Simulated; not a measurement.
# A relaxation, step by step

CH6AlClO, singlet, PBE0-D4/def2-TZVP. Settings:

```yaml
hamiltonian: {xc: pbe0, dispersion: d4}
relax: {f_tol: 0.005, max_steps: 200}
```

Start, a step off a saddle point along its unstable mode:

Al1  (-0.232, 0.103, 0.331)
H2  (0.937, 0.630, 1.540)
C3  (0.242, 0.293, -1.526)
O4  (-1.843, 0.145, 0.831)
H5  (1.128, -0.259, 1.561)
Cl6  (0.952, -1.880, 1.243)
H7  (1.308, 0.123, -1.702)
H8  (-0.048, 1.235, -2.002)
H9  (-0.309, -0.515, -2.030)
H10  (-2.135, 0.125, 1.754)
(Å)

```csv
step,energy less the last (meV),largest force component (eV/Å)
1,1304.8,1.316
2,1030.3,1.777
3,566.2,2.318
4,250.8,1.625
5,89.1,0.601
6,48.7,0.762
7,15.0,0.222
8 (rejected trial),25.3,0.367
9,6.7,0.120
10,3.4,0.057
11,1.9,0.060
12,1.2,0.066
13,0.8,0.042
14,0.5,0.061
15,0.3,0.052
16,0.2,0.042
17,0.1,0.038
18,0.1,0.029
19,0.0,0.002
20,0.0,0.002
21,0.0,0.009
22,0.0,0.002
```

Step 2, positions (Å) and forces (eV/Å):

```csv
atom,x,y,z,Fx,Fy,Fz
Al1,-0.245,-0.046,0.309,-0.160,-0.752,0.128
H2,0.912,0.706,1.484,0.292,-0.658,0.271
C3,0.254,0.259,-1.529,-0.092,-0.012,-0.098
O4,-1.826,0.268,0.882,0.243,-0.363,1.033
H5,1.078,-0.201,1.579,-0.015,1.777,0.059
Cl6,0.910,-1.878,1.209,-0.622,-0.260,-0.448
H7,1.324,0.112,-1.698,-0.020,-0.001,0.022
H8,-0.033,1.240,-1.923,0.000,-0.131,0.092
H9,-0.280,-0.508,-2.112,0.112,0.161,0.016
H10,-2.092,0.048,1.798,0.262,0.239,-1.075
```

Step 3, positions (Å) and forces (eV/Å):

```tsv
atom	x	y	z	Fx	Fy	Fz
Al1	-0.234	-0.190	0.306	-0.852	-0.412	-0.265
H2	0.906	0.822	1.476	0.513	-1.539	0.432
C3	0.263	0.227	-1.518	-0.141	0.157	-0.037
O4	-1.784	0.283	0.910	0.573	-0.529	0.902
H5	1.082	-0.028	1.604	-0.109	2.318	-0.052
Cl6	0.767	-1.962	1.112	-0.345	-0.221	-0.133
H7	1.333	0.101	-1.693	0.019	-0.015	-0.001
H8	-0.028	1.234	-1.847	0.025	-0.204	0.084
H9	-0.261	-0.497	-2.163	0.109	0.151	0.090
H10	-2.045	0.010	1.813	0.207	0.293	-1.020
```

Step 21, positions (Å) and forces (eV/Å):

```tsv
atom	x	y	z	Fx	Fy	Fz
Al1	-0.383	-0.507	0.201	0.000	-0.001	-0.002
H2	0.924	1.087	1.539	0.008	-0.007	0.000
C3	0.259	0.165	-1.490	-0.001	-0.001	-0.001
O4	-1.689	0.235	0.981	0.001	0.001	0.000
H5	1.454	0.555	1.497	-0.009	0.007	0.000
Cl6	0.361	-2.309	1.011	0.001	-0.001	0.001
H7	1.344	0.063	-1.575	0.000	0.001	0.000
H8	-0.004	1.217	-1.624	0.000	0.000	0.000
H9	-0.182	-0.395	-2.320	0.001	0.001	0.002
H10	-2.083	-0.111	1.780	-0.001	0.000	0.001
```

Last step (22):

| atom | x (Å) | y (Å) | z (Å) |
| --- | --- | --- | --- |
| Al1 | -0.3829 | -0.5072 | 0.2013 |
| H2 | 0.9256 | 1.0876 | 1.5373 |
| C3 | 0.2589 | 0.1653 | -1.4901 |
| O4 | -1.6892 | 0.2345 | 0.9811 |
| H5 | 1.4524 | 0.5524 | 1.4973 |
| Cl6 | 0.3615 | -2.3080 | 1.0113 |
| H7 | 1.3436 | 0.0635 | -1.5745 |
| H8 | -0.0039 | 1.2174 | -1.6235 |
| H9 | -0.1826 | -0.3942 | -2.3202 |
| H10 | -2.0833 | -0.1113 | 1.7802 |

Hardware: 4 CPU threads of an Intel Xeon, shared host. Wall time about 96 s.
